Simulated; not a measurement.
Results of a calculation; reference values are marked as such.
Rn20+, configuration [Kr] 4d10 4f14 5s2 5p3.5 5f0.5 (fractional occupations, a model configuration).

Level of theory: scalar-relativistic Kohn-Sham, PBE, spin-polarised, spherical densities, finite nucleus; open shells are filled with parallel spins first (spin-orbit coupling, left out, can overturn this in heavy ions); Fermi nuclear charge, rms radius 5.6915 fm (a radial shooting solver on a logarithmic mesh with Libxc functionals).

Energy parts (hartree):
total: -23397.2691
kinetic: 26830.4044
electron-nucleus: -57562.6250
Hartree: 7736.9163
exchange-correlation: -401.9647

Orbitals (lengths in bohr, moments of r in powers of bohr):
1s up: occ. 1; eigenvalue (hartree) -3639.153; <r> 0.01504
1s down: occ. 1; eigenvalue (hartree) -3639.130; <r> 0.01504
2s up: occ. 1; eigenvalue (hartree) -676.8492; <r> 0.06325
2s down: occ. 1; eigenvalue (hartree) -676.8372; <r> 0.06325
2p up: occ. 3; eigenvalue (hartree) -576.8412; <r> 0.05798
2p down: occ. 3; eigenvalue (hartree) -576.8224; <r> 0.05798
3s up: occ. 1; eigenvalue (hartree) -178.6505; <r> 0.1631
3s down: occ. 1; eigenvalue (hartree) -178.6319; <r> 0.1631
3p up: occ. 3; eigenvalue (hartree) -150.3446; <r> 0.1658
3p down: occ. 3; eigenvalue (hartree) -150.3240; <r> 0.1658
3d up: occ. 5; eigenvalue (hartree) -123.2087; <r> 0.1504
3d down: occ. 5; eigenvalue (hartree) -123.1894; <r> 0.1504
4s up: occ. 1; eigenvalue (hartree) -55.07653; <r> 0.3554
4s down: occ. 1; eigenvalue (hartree) -55.04673; <r> 0.3553
4p up: occ. 3; eigenvalue (hartree) -45.75966; <r> 0.3795
4p down: occ. 3; eigenvalue (hartree) -45.72788; <r> 0.3793
4d up: occ. 5; eigenvalue (hartree) -35.51892; <r> 0.3947
4d down: occ. 5; eigenvalue (hartree) -35.48148; <r> 0.3942
4f up: occ. 7; eigenvalue (hartree) -24.35364; <r> 0.3965
4f down: occ. 7; eigenvalue (hartree) -24.30811; <r> 0.3953
5s up: occ. 1; eigenvalue (hartree) -22.73217; <r> 0.7209
5s down: occ. 1; eigenvalue (hartree) -22.52994; <r> 0.7193
5p up: occ. 3; eigenvalue (hartree) -19.62973; <r> 0.7849
5p down: occ. 0.5; eigenvalue (hartree) -19.41388; <r> 0.7846
5f up: occ. 0.5; eigenvalue (hartree) -12.18594; <r> 0.9842
5f down: occ. 0; eigenvalue (hartree) -11.99547; <r> 0.9901

The highest occupied level is 5f up at -331.60 eV. The electron density at the nucleus is 4.095e+06 e/bohr^3 (large components only).

Cost: the calculation behind this needed 0.35 s on one thread (processor not recorded).
